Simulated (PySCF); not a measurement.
Work out the structure from these simulated measurements.

Formula: C5H10Se.

| Item | Value |
| --- | --- |
| UV, first state | lowest singlet excitation: 2.07 eV (600 nm, f = 0.000) [TDDFT wB97X-D/def2-SVPD] |
| Rotational structure | rotational constants A, B, C: 5.273, 0.950, 0.894 GHz [PBE0-D3(BJ)/def2-SVP] |
| Valence photoelectron | vertical ionisation energy: 8.30 eV [ΔSCF wB97X-D/def2-SVPD] |
| NMR, other nuclei | isotropic shieldings of nuclei other than C and H, by class: -1013 (1 Se) ppm [GIAO PBE0/pcSseg-1] |
| Couplings | largest of the computed one-bond spin–spin couplings (means over like bonds): 13C–1H +171.7, 13C–1H +136.4 (×2), 13C–1H +133.8, 13C–1H +132.3 (×6), 13C–13C +40.3, 13C–13C +37.1 (×2), 13C–13C +32.1 Hz [B3LYP/pcJ-1 (pcSseg-1 on Se), spin–dipole term left out] |
| UV, strongest line | among the 10 lowest singlet transitions: S2 at 5.20 eV (238 nm, f = 0.284) [TDDFT wB97X-D/def2-SVPD] |
| 13C NMR | chemical shifts (computed TMS as zero) by class: 299.2 (1 C), 67.8 (1 C), 33.4 (1 C), 22.5 (2 C) ppm [GIAO PBE0/pcSseg-1] |

The electronic properties come from PySCF, for the isolated species, density fitting. Levels stand in brackets. Geometry: PBE0-D3(BJ)/def2-SVP, one conformer, isolated molecule. The calculation is non-relativistic and has no spin–orbit coupling, an omission that weighs most on selenium. NMR classes are plain means over equivalent atoms (diastereotopic ones count apart unless rotation or inversion swaps them), as if these changed places fast.

Question: Propose a structure and show how it fits.

Answer: Numbering: `[CH3:1][CH:2]([CH3:3])[CH2:4][CH:5]=[Se:6]`. 5 carbons fall into 4 classes; from least to most shielded: carbon bonded to C, Se and H [C5] (299.2 ppm), chain CH2 carbon [C4] (67.8 ppm), sp3 CH carbon [C2] (33.4 ppm), methyl carbon [C1/C3] (22.5 ppm, 2 C). The other shieldings belong to: -1013 ppm, selenium bonded to C [Se6]. The couplings run between: +171.7 Hz, carbon bonded to C, Se and H [C5] and its hydrogen; +136.4 Hz, chain CH2 carbon [C4] and its hydrogen (with 1 like pair); +133.8 Hz, sp3 CH carbon [C2] and its hydrogen; +132.3 Hz, methyl carbon [C1] and its hydrogen (with 5 like pairs); +40.3 Hz, chain CH2 carbon [C4] and carbon bonded to C, Se and H [C5]; +37.1 Hz, methyl carbon [C1] and sp3 CH carbon [C2] (with 1 like pair); +32.1 Hz, sp3 CH carbon [C2] and chain CH2 carbon [C4]. S1 is mainly HOMO→LUMO (weight 0.99); the largest Löwdin shares of the orbital it empties are 0.78 on the selenium bonded to C and 0.14 on the carbon bonded to C, Se and H, of the orbital it fills 0.44 on the selenium bonded to C, 0.40 on the carbon bonded to C, Se and H and 0.05 on the chain CH2 carbon. The optimised geometry has point group C1 and is an asymmetric top. Structure: `CC(C)CC=[Se]`. Computed isomers that give other values at the same levels: `C[C@@H]1CC[Se]C1` (rotational constant A: 4.921 GHz; this holds for the one conformer computed); `C=CC[C@@H](C)[SeH]` (lowest singlet excitation: 4.87 eV (255 nm, f = 0.001)); `CC[Se]C1CC1` (rotational constant A: 3.563 GHz; this holds for the one conformer computed). The assignments are read from this structure; whether some other isomer fits the data as well wasn't checked. NMR values of atoms bound to Se lack the spin–orbit term that these neighbours bring.

Conformer computed: `[CH3:1][CH:2]([CH3:3])[CH2:4][CH:5]=[Se:6]`: C1–C2–C4–C5 -62°, C2–C4–C5–Se6 -116°.

Time and hardware: 7 timed runs behind this (inputs of 16 atoms) took 24 s to 2.4 min of wall time each (median 76 s), on one thread (processor not recorded). For example: PBE0/pcSseg-1 NMR shielding, 24 s; PBE0-D3(BJ)/def2-SVP geometry optimisation (3 runs), 46 s to 1.8 min each; TDDFT wB97X-D/def2-SVPD (2 runs), 2 to 2.4 min each. The times give a sense of scale, and aren't a controlled comparison.
